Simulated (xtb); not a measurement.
xtb input (GFN1-xTB):

```bash
xtb mol.xyz --gfn 1 --sp --chrg 1 --uhf 0
```
mol.xyz:
```
10

N     -1.02406363    -0.83840827    -0.60892459
B     -0.16217770     0.01414284     0.04982270
N      1.36489358    -0.04061454    -0.34125127
O     -0.34521958     0.93521549     1.00708253
H     -0.75640502    -1.49667567    -1.32321403
H     -2.01398639    -0.86340312    -0.41562960
H      1.52783658     0.18837949    -1.32450320
H      1.87756979     0.64096532     0.22426116
H      1.78184457    -0.95891800    -0.17200687
H     -1.23002401     1.09037350     1.35654983
```

Output:

```
           -------------------------------------------------
          |                Calculation Setup                |
           -------------------------------------------------

           -------------------------------------------------
          |                 G F N 1 - x T B                 |
           -------------------------------------------------

        Reference                      10.1021/acs.jctc.7b00118
      * Hamiltonian:
        H0-scaling (s, p, d)           1.850000    2.250000    2.000000
        zeta-weighting                 0.000000
      * Dispersion:
        s8                             2.400000
        a1                             0.630000
        a2                             5.000000
        s9                             0.000000
      * Repulsion:
        kExp                           1.500000
        rExp                           1.000000
      * Coulomb:
        alpha                          2.000000
        third order                    atomic
        anisotropic                    false
      * Halogen bond correction:
        rad-scale                      1.300000
        damping                        0.440000

          ...................................................
          :                      SETUP                      :
          :.................................................:
          :  # basis functions                  28          :
          :  # atomic orbitals                  28          :
          :  # shells                           20          :
          :  # electrons                        24          :
          :  # halogen bonds                     0          :
          :  max. iterations                   250          :
          :  Hamiltonian                  GFN1-xTB          :
          :  restarted?                      false          :
          :  GBSA solvation                  false          :
          :  PC potential                    false          :
          :  electronic temp.          300.0000000     K    :
          :  accuracy                    1.0000000          :
          :  -> integral cutoff          0.2500000E+02      :
          :  -> integral neglect         0.1000000E-07      :
          :  -> SCF convergence          0.1000000E-05 Eh   :
          :  -> wf. convergence          0.2000000E-04 e    :
          :  Broyden damping             0.4000000          :
          :  net charge                          1          :
          :  unpaired electrons                  0          :
          ...................................................

 iter      E             dE          RMSdq      gap      omega  full diag
   1    -15.5218955 -0.155219E+02  0.687E+00    7.99       0.0  T
   2    -15.5988494 -0.769539E-01  0.391E+00    6.99       1.0  T
   3    -15.5999963 -0.114693E-02  0.119E+00    6.99       1.0  T
   4    -15.6003163 -0.319994E-03  0.865E-02    6.95       1.0  T
   5    -15.6003465 -0.301694E-04  0.141E-02    6.96       2.2  T
   6    -15.6003475 -0.978911E-06  0.602E-03    6.97       5.3  T
   7    -15.6003475 -0.399230E-07  0.197E-03    6.97      16.1  T
   8    -15.6003476 -0.346110E-07  0.550E-04    6.97      57.5  T
   9    -15.6003476 -0.311964E-08  0.107E-05    6.97    2942.9  T
  10    -15.6003476  0.500933E-12  0.992E-06    6.97    3188.1  T

   *** convergence criteria satisfied after 10 iterations ***

         #    Occupation            Energy/Eh            Energy/eV
      -------------------------------------------------------------
         1        2.0000           -1.0315266             -28.0693
       ...           ...                  ...                  ...
         6        2.0000           -0.8140521             -22.1515
         7        2.0000           -0.7808566             -21.2482
         8        2.0000           -0.7731696             -21.0390
         9        2.0000           -0.7458382             -20.2953
        10        2.0000           -0.7367867             -20.0490
        11        2.0000           -0.7117936             -19.3689
        12        2.0000           -0.6344759             -17.2650 (HOMO)
        13                         -0.3784385             -10.2978 (LUMO)
        14                         -0.3767959             -10.2531
        15                         -0.3075468              -8.3688
        16                         -0.2958162              -8.0496
        17                         -0.2954416              -8.0394
       ...                                ...                  ...
        28                          0.5879336              15.9985
      -------------------------------------------------------------
                  HL-Gap            0.2560374 Eh            6.9671 eV
             Fermi-level           -0.5064572 Eh          -13.7814 eV

 SCC (total)                   0 d,  0 h,  0 min,  0.005 sec
 SCC setup                      ...        0 min,  0.000 sec (  1.905%)
 Dispersion                     ...        0 min,  0.000 sec (  0.594%)
 classical contributions        ...        0 min,  0.000 sec (  0.239%)
 integral evaluation            ...        0 min,  0.001 sec ( 23.731%)
 iterations                     ...        0 min,  0.001 sec ( 25.683%)
 molecular gradient             ...        0 min,  0.002 sec ( 46.172%)
 printout                       ...        0 min,  0.000 sec (  1.569%)

         :::::::::::::::::::::::::::::::::::::::::::::::::::::
         ::                     SUMMARY                     ::
         :::::::::::::::::::::::::::::::::::::::::::::::::::::
         :: total energy             -15.437998512691 Eh    ::
         :: gradient norm              0.018501212585 Eh/a0 ::
         :: HOMO-LUMO gap              6.967133297479 eV    ::
         ::.................................................::
         :: SCC energy               -15.600347565769 Eh    ::
         :: -> electrostatic           0.159652111237 Eh    ::
         :: repulsion energy           0.164735895826 Eh    ::
         :: dispersion energy         -0.002386842748 Eh    ::
         :: halogen bond corr.         0.000000000000 Eh    ::
         :: add. restraining           0.000000000000 Eh    ::
         :: total charge               1.000000000000 e     ::
         :::::::::::::::::::::::::::::::::::::::::::::::::::::

           -------------------------------------------------
          |                Property Printout                |
           -------------------------------------------------

    * Orbital Energies and Occupations

         #    Occupation            Energy/Eh            Energy/eV
      -------------------------------------------------------------
         1        2.0000           -1.0315266             -28.0693
         2        2.0000           -0.9757476             -26.5514
         3        2.0000           -0.9571901             -26.0465
         4        2.0000           -0.8478879             -23.0722
         5        2.0000           -0.8183000             -22.2671
         6        2.0000           -0.8140521             -22.1515
         7        2.0000           -0.7808566             -21.2482
         8        2.0000           -0.7731696             -21.0390
         9        2.0000           -0.7458382             -20.2953
        10        2.0000           -0.7367867             -20.0490
        11        2.0000           -0.7117936             -19.3689
        12        2.0000           -0.6344759             -17.2650 (HOMO)
        13                         -0.3784385             -10.2978 (LUMO)
        14                         -0.3767959             -10.2531
        15                         -0.3075468              -8.3688
        16                         -0.2958162              -8.0496
Note: The following floating-point exceptions are signalling: IEEE_DENORMAL
normal termination of xtb
        17                         -0.2954416              -8.0394
        18                         -0.2789376              -7.5903
        19                         -0.2324407              -6.3250
        20                         -0.1495300              -4.0689
        21                         -0.0167828              -0.4567
        22                         -0.0107800              -0.2933
        23                          0.0322796               0.8784
       ...                                ...                  ...
        28                          0.5879336              15.9985
      -------------------------------------------------------------
                  HL-Gap            0.2560374 Eh            6.9671 eV
             Fermi-level           -0.5064572 Eh          -13.7814 eV

  Mulliken/CM5 charges         n(s)   n(p)   n(d)
     1N    -0.47911 -0.86318   1.431  4.048  0.000
     2B     0.58577  0.50309   0.781  1.633  0.000
     3N    -0.32024 -0.86377   1.474  3.846  0.000
     4O    -0.54279 -0.68023   1.669  4.874  0.000
     5H     0.24910  0.44658   0.751  0.000  0.000
     6H     0.26292  0.45957   0.737  0.000  0.000
     7H     0.27528  0.46464   0.725  0.000  0.000
     8H     0.28780  0.48059   0.712  0.000  0.000
     9H     0.27528  0.46464   0.725  0.000  0.000
    10H     0.40598  0.58806   0.594  0.000  0.000

Wiberg/Mayer (AO) data.
largest (>0.10) Wiberg bond orders for each atom

 ---------------------------------------------------------------------------
     #   Z sym  total        # sym  WBO       # sym  WBO       # sym  WBO
 ---------------------------------------------------------------------------
     1   7 N    3.258 --     2 B    1.339     5 H    0.913     6 H    0.904
     2   5 B    3.315 --     1 N    1.339     4 O    1.195     3 N    0.737
     3   7 N    3.499 --     7 H    0.909     9 H    0.909     8 H    0.903
                             2 B    0.737
     4   8 O    2.126 --     2 B    1.195    10 H    0.819
     5   1 H    0.937 --     1 N    0.913
     6   1 H    0.930 --     1 N    0.904
     7   1 H    0.926 --     3 N    0.909
     8   1 H    0.923 --     3 N    0.903
     9   1 H    0.926 --     3 N    0.909
    10   1 H    0.838 --     4 O    0.819
 ---------------------------------------------------------------------------

Topologies differ in total number of bonds
Writing topology from bond orders to xtbtopo.mol

 dipole moment from electron density (au)
     X       Y       Z
   0.7637  -0.6452  -0.8106  total (Debye):    3.272

           -------------------------------------------------
          | TOTAL ENERGY              -15.437998512691 Eh   |
          | GRADIENT NORM               0.018501212585 Eh/α |
          | HOMO-LUMO GAP               6.967133297479 eV   |
           -------------------------------------------------

------------------------------------------------------------------------
------------------------------------------------------------------------
 total:
 SCF:
```
